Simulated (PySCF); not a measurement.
Species: CH12OSSi5.
Atom-mapped SMILES: `[CH3:1][O:2][Si@@H:3]1[SiH2:4][SiH2:5][SiH2:6][S:7][SiH2:8]1`

Cartesian coordinates in Å at the GFN2-xTB level; atoms count from 1:
```xyz
20
CH12OSSi5 angstrom
C      3.5108    0.1714    0.0144
O      2.3730   -0.6226    0.1031
Si     1.0076   -0.4814   -0.7780
Si     0.0611    1.6592   -0.6219
Si    -2.2728    1.5379   -0.5961
Si    -3.1086   -0.4432    0.2786
S     -2.1515   -2.1467   -0.6509
Si    -0.1536   -2.2322    0.1568
H      3.9923    0.0451   -0.9580
H      3.2555    1.2268    0.1408
H      4.2026   -0.1304    0.8007
H      1.3468   -0.7112   -2.2037
H      0.5248    2.3260    0.6130
H      0.5581    2.5881   -1.6560
H     -2.8733    2.6435    0.1646
H     -2.7872    1.7394   -1.9584
H     -2.8504   -0.5985    1.7132
H     -4.5127   -0.7672    0.0588
H      0.2100   -3.6063   -0.1782
H     -0.3376   -2.1869    1.6120
```

NICS = −σ at a ghost point: NICS(0) at the centroid of the ring atoms, NICS(1) 1 Å to either side along the normal of their mean plane, zz for the tensor component along that normal. Level: GIAO PBE0/pcSseg-1 (PySCF, non-relativistic, gas phase) on the GFN2-xTB geometry, one conformer.

Ring bond lengths (Å), with Mayer bond orders in brackets: Si3–Si4 2.346 (0.85), Si4–Si5 2.337 (0.87), Si5–Si6 2.321 (0.86), Si6–S7 2.164 (0.92), S7–Si8 2.157 (0.88), Si8–Si3 2.300 (0.87).

Question: Give the NICS values of each ring in ppm.

Answer: 
```csv
ring,type,NICS(0),"NICS(1), two faces","NICS(1)zz, two faces",rms pucker (Å),"centre to ring atoms, mean (Å)"
Si3–Si4–Si5–Si6–S7–Si8,6-membered ring with S and 5 Si; formal bonds all single,-1.7,-0.9 / -2.5,5.1 / 4.7,0.35,2.18
```

Question: What do they say, and how far can they be read as aromaticity?

Answer: 
- Si3–Si4–Si5–Si6–S7–Si8: mean NICS(1)zz 4.9 ppm, deshielded. Si3, Si4, Si5, Si6, Si8 have four or more neighbours, so the value isn't read as a sign of a π ring current.

Question: At the first NICS(1) probe listed for ring Si3–Si4–Si5–Si6–S7–Si8, 1 Å off the ring, what do the in-plane components average?

Answer: The isotropic value is a third of the trace: (3 × -0.9 − (5.1))/2 = -3.9 ppm.

Question: List the ring angles and the Hirshfeld charges of the ring atoms.

Answer: 
- Si3–Si4–Si5–Si6–S7–Si8: Si3 117.6° (+0.242 e), Si4 110.9° (+0.141 e), Si5 114.1° (+0.143 e), Si6 110.5° (+0.223 e), S7 106.3° (-0.199 e), Si8 106.6° (+0.226 e); sum 666.0° against 720° for a flat convex ring.

On one thread of an Arm Neoverse N1, no GPU, shared host, this took 1.7 min of wall time and 1.1 GiB of memory at its peak. This is the whole shielding run at PBE0/pcSseg-1, SCF included.
